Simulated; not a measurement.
Gas-phase electronic energies from the program, PBE0-D4/def2-TZVP geometries. CCSD(T)/CBS adds triple-zeta CCSD(T) − MP2 to the extrapolated MP2 energy (def2 sets, frozen cores). This one scheme is used for every species. Functionals use def2-TZVPP. Each species was taken in one conformer, which may not be the lowest.

Consider the redistribution: `O=C=N[SiH2]F` + `FBBCl` → `O=C=N[SiH2]Cl` + `FBBF`.

`O=C=N[SiH2]F`:

```xyz
7

O    -0.634   -2.462    1.604
C    -0.450   -1.461    1.045
N    -0.281   -0.416    0.490
Si    0.207    0.841   -0.535
F     1.195    0.261   -1.640
H    -0.978    1.390   -1.219
H     0.940    1.848    0.255
```

`FBBCl`:

Cartesian coordinates in Å:
```
F 0.859 -0.427 -1.668
B -0.108 -0.430 -0.763
B -0.002 0.532 0.625
Cl 0.695 -0.173 2.061
H -1.044 -1.156 -0.987
H -0.401 1.654 0.732
```

`O=C=N[SiH2]Cl`:

```xyz
7

O    -2.587   -1.426   -0.445
C    -1.654   -0.818   -0.112
N    -0.717   -0.181    0.272
Si    0.839    0.499    0.215
Cl    1.770    0.000   -1.537
H     0.716    1.968    0.274
H     1.634   -0.042    1.334
```

`FBBF`:

Cartesian coordinates in Å:
```
F 0.144 -0.141 -1.889
B -0.455 -0.168 -0.706
B 0.437 0.132 0.725
F 0.477 1.349 1.249
H -1.627 -0.449 -0.718
H 1.025 -0.723 1.338
```

```json
{"level": "LDA (SPW92)", "ΔE (eV)": "0.06"}
{"level": "PBE0-D4", "ΔE (eV)": "0.04"}
{"level": "r2SCAN", "ΔE (eV)": "0.09"}
{"level": "RPA@PBE/def2-TZVPP", "ΔE (eV)": "0.08"}
{"level": "MP2/def2-SVP", "ΔE (eV)": "-0.02"}
{"level": "CCSD/def2-SVP", "ΔE (eV)": "-0.02"}
{"level": "HF/def2-TZVPP", "ΔE (eV)": "0.06"}
{"level": "MP2/def2-QZVPP", "ΔE (eV)": "0.10"}
```

**Question.** What does CCSD(T)/CBS give? (Best estimate.)

**Answer.** The program gave: +0.09 eV. The listed levels differ from it by -0.03, -0.05, 0.00, -0.01, -0.11, -0.11, -0.03, 0.01 eV.

Largest T1 diagnostic among the species: 0.015.

Leaving LDA and LC-ωPBE aside and taking each functional with its dispersion term where it has one, the values, not all of them listed here, spread over 0.05 eV, from revPBE-D4 to B97M-V. At CCSD(T), def2-SVP lies −0.11 eV from the extrapolated value and def2-TZVPP −0.00 eV.

CCSD(T)/CBS has its own doubt, a few kJ/mol and more with outer-core shells, so smaller differences from it don't rank the levels.

Wall-clock times of runs on species here (6 to 7 atoms): LC-wPBE/def2-TZVPP single point (3 runs), 0.8 to 4.5 s each on 2 threads; CCSD(T)/def2-SVP single point (4 runs), 0.65 to 6 s each on 2 threads; revPBE-D4/def2-TZVPP single point (4 runs), 0.55 to 3.6 s each on 2 threads; MP2/def2-QZVPP single point (3 runs), 3.5 to 16 s each on 2 threads; CCSD(T)/def2-QZVPP single point, 16 s on one NVIDIA H100 GPU, with 2 threads; PBE0-D4/def2-TZVP vibrational analysis (4 runs), 20 s to 3 min each on 2 threads. They ran on AMD EPYC 9B45 or Arm Neoverse V2 (where recorded). Some hosts and some GPUs were shared, and the program was a development build.
